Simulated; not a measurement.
The numbers below are computed, except where a source is named.
Question: Coherent X-ray form factor from a spherical all-electron density. Code: a radial shooting solver on a logarithmic mesh with Libxc functionals. Model: scalar-relativistic Kohn-Sham, PBE, spin-unpolarised, spherical densities, point nucleus.

| sin(theta)/lambda (1/angstrom) | f0 (electrons) |
|---|---|
| 0.05 | 80.384 |
| 0.1 | 78.624 |
| 0.15 | 75.951 |
| 0.2 | 72.670 |
| 0.25 | 69.078 |
| 0.3 | 65.415 |
| 0.4 | 58.449 |
| 0.5 | 52.348 |
| 0.6 | 47.161 |
| 0.8 | 39.025 |
| 1 | 32.872 |
| 1.25 | 26.779 |
| 1.5 | 22.054 |
| 2 | 16.286 |

The species is in the configuration that NIST lists as its ground one. Which atom or ion scatters so?

Answer: The francium ion Fr6+, [Hg] 6p1. Extrapolating in s^2 from the first two rows gives f0(0) = 81.0, near the electron count 81; among species with that count, the fall with angle is slower the higher Z, and the table is that of Z = 87; from so few rows the species is fixed only to a neighbour or two.

Time and hardware: the run behind this took 0.18 s (wall time) on one thread (processor not recorded).
